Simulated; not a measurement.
Gas-phase electronic energies from the program, PBE0-D4/def2-TZVP geometries. CBS: MP2 limit from def2 TZ/QZ plus the TZ coupled-cluster correction, frozen cores. This one scheme is used for every species. DFT in def2-TZVPP. B3LYP here is the variant with VWN-RPA as its local correlation; programs differ in this. For Ge outer-core shells are correlated without core-valence functions, which leaves a few kJ/mol of doubt a bond. Scalar relativity is left out up to krypton. One conformer a species, not always the lowest.

Consider the ligand exchange at a Ge–O bond: `[OH][Ge]([Cl])([Cl])[Cl]` + `CC(C)N` → `CC(C)[NH][Ge]([Cl])([Cl])[Cl]` + H₂O.

`[OH][Ge]([Cl])([Cl])[Cl]`:

Z-matrix (Å, degrees):
```
Ge
Cl 1 2.124
Cl 1 2.124 2 108.1
O 1 1.746 2 110.9 3 121.8
Cl 1 2.108 2 110.4 3 -120.8
H 4 0.962 1 112.9 2 -59.9
```

`CC(C)N`:

Cartesian coordinates in Å:
```
C 0.885 0.938 -0.517
C -0.187 0.183 0.248
C -0.961 -0.753 -0.662
N 0.448 -0.601 1.300
H 1.438 1.613 0.142
H 1.597 0.235 -0.956
H 0.445 1.538 -1.317
H -0.898 0.924 0.653
H -1.451 -0.201 -1.466
H -1.734 -1.293 -0.107
H -0.285 -1.490 -1.103
H 0.951 0.003 1.939
H -0.248 -1.096 1.845
```

`CC(C)[NH][Ge]([Cl])([Cl])[Cl]`:

```xyz
16

C     0.846   -1.747    0.351
C     0.224   -0.363    0.427
C     1.220    0.676    0.919
N    -0.347   -0.023   -0.876
Ge   -1.808    0.998   -1.053
Cl   -3.423    0.069   -0.025
Cl   -1.684    2.987   -0.260
Cl   -2.230    1.166   -3.129
H     1.244   -2.048    1.323
H     0.110   -2.484    0.029
H     1.674   -1.755   -0.365
H    -0.614   -0.407    1.132
H     0.760    1.663    0.990
H     2.069    0.744    0.231
H     1.610    0.407    1.903
H     0.346    0.117   -1.600
```

H₂O:

```xyz
3

O     0.174    0.348    0.006
H     0.000   -0.206   -0.759
H    -0.174   -0.143    0.753
```

CCSD(T)/CBS gives +0.4 kcal/mol.

Task: Another level gave +4.1 kcal/mol. Which?
A. BLYP/def2-TZVPP
B. B3LYP-D4/def2-TZVPP
C. B97M-V/def2-TZVPP
D. r2SCANh-D4/def2-TZVPP

Result: C. B97M-V 4.1, BLYP 6.0, B3LYP-D4 1.6, r2SCANh-D4 2.8 kcal/mol.

Largest T1 diagnostic among the species: 0.010.

At CCSD(T), def2-SVP lies +1.2 kcal/mol from the extrapolated value and def2-TZVPP +1.0 kcal/mol. From BLYP to BHLYP (50 % exact exchange), in def2-TZVPP and without D4, ΔE moves by −1.0 kcal/mol. The D4 term adds −3.7 kcal/mol with B3LYP and −2.3 kcal/mol with PBE0; it sums over pairs of atoms, weighted by their polarisabilities, and B3LYP, whose exchange is more repulsive, gets the larger term.

CCSD(T)/CBS has its own doubt, a few kJ/mol and more with outer-core shells, so smaller differences from it don't rank the levels.

Wall-clock times of runs on species here (3 to 16 atoms): PBE0-D4/def2-TZVPP single point (4 runs), 0.2 to 7.5 s each on 2 to 5 threads, plus one NVIDIA H100 GPU for one of the runs; B3LYP-D4/def2-TZVPP single point (4 runs), 0.25 to 13 s each on 2 to 5 threads, plus one NVIDIA H100 GPU for one of the runs; PBE0-D4/def2-TZVP relaxation (4 runs), 0.8 to 54 s each on 2 to 5 threads, plus one NVIDIA H100 GPU for one of the runs; PBE0-D4/def2-TZVP vibrational analysis (4 runs), 0.8 s to 6.7 min each on 2 to 5 threads, plus one NVIDIA H100 GPU for one of the runs. They ran on various AMD EPYC and Arm Neoverse processors (where recorded). Some hosts and some GPUs were shared, and the program was a development build.
